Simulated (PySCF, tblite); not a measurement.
Isomers of [C7H16P]+ (charge +1), one GFN2-xTB conformer each. Single-point energies are computed at PBE0/pcSseg-1 (PySCF, gas phase, no added dispersion term), electronic only.

Question: Rank them by PBE0/pcSseg-1 energy, lowest first (kcal/mol).
A. `[CH3:1][CH2:2][CH2:3][P@+:4]1([CH3:5])[CH2:6][C@@H:7]1[CH3:8]` (charge +1) with C1–C2–C3–P4 -56°, C2–C3–P4–C5 -56°
B. `[CH3:1][CH:2]([CH3:3])[C@@H:4]1[CH2:5][CH2:6][P@@H+:7]1[CH3:8]` (charge +1) with C1–C2–C4–C5 172°, C2–C4–C5–C6 -140°, C4–C5–C6–P7 19°, C5–C6–P7–C8 99°, C2–C4–P7–C6 140°
C. `[CH3:1][P+:2]1([CH3:3])[CH2:4][CH2:5][CH2:6][CH2:7][CH2:8]1` (charge +1) with C1–P2–C4–C5 73°, P2–C4–C5–C6 57°, C4–C5–C6–C7 -67°, C5–C6–C7–C8 67°
D. `[CH2:1]=[CH:2][CH2:3][PH2+:4][CH2:5][CH2:6][CH2:7][CH3:8]` (charge +1) with C1–C2–C3–P4 -111°, C2–C3–P4–C5 -178°, C3–P4–C5–C6 163°, P4–C5–C6–C7 54°, C5–C6–C7–C8 177°

Answer: C (0.0), B (36.9), A (39.8), D (52.3).

Neighbours under 5.0 kcal/mol apart (CC(C)[C@@H]1CC[P@@H+]1C and CCC[P@+]1(C)C[C@@H]1C) can change places with a better method, another conformer or zero-point energy. GFN2-xTB itself gives, in the same order: 0.0, 28.5, 40.4, 47.1. Both levels put the same isomer lowest; measured from each level's own lowest isomer, the values differ by up to 8.4 kcal/mol (CC(C)[C@@H]1CC[P@@H+]1C: 28.5 against 36.9).

Which frontier levels and rotational constants go with these structures?

```tsv
SMILES	HOMO (eV, PBE0/pcSseg-1)	LUMO (eV)	A, B, C (MHz)
C[P+]1(C)CCCCC1	-12.98	-3.18	2481, 1349, 1227
CC(C)[C@@H]1CC[P@@H+]1C	-13.11	-4.78	2417, 1284, 984.2
CCC[P@+]1(C)C[C@@H]1C	-12.78	-4.47	2059, 1341, 1036
C=CC[PH2+]CCCC	-11.81	-4.45	4619, 582.3, 542.6
```

What happens when harmonic zero-point energies from GFN2-xTB frequencies are added?

```
                 SMILES  ZPE (kcal/mol)  electronic (kcal/mol)  with ZPE (kcal/mol)
        C[P+]1(C)CCCCC1           133.6                    0.0                  0.0
CC(C)[C@@H]1CC[P@@H+]1C           132.3                   36.9                 35.5
  CCC[P@+]1(C)C[C@@H]1C           132.1                   39.8                 38.3
         C=CC[PH2+]CCCC           130.4                   52.3                 49.1
```

The zero-point energies span 3.2 kcal/mol. The order is unchanged.

Wall times with 24 atoms in the input, where recorded: PBE0/pcSseg-1 NMR shielding in PySCF (4 runs), 45 s to 2.8 min each. They ran on one thread of Intel Xeon Platinum 8488C (where recorded). Some hosts were shared, so the times are rough.
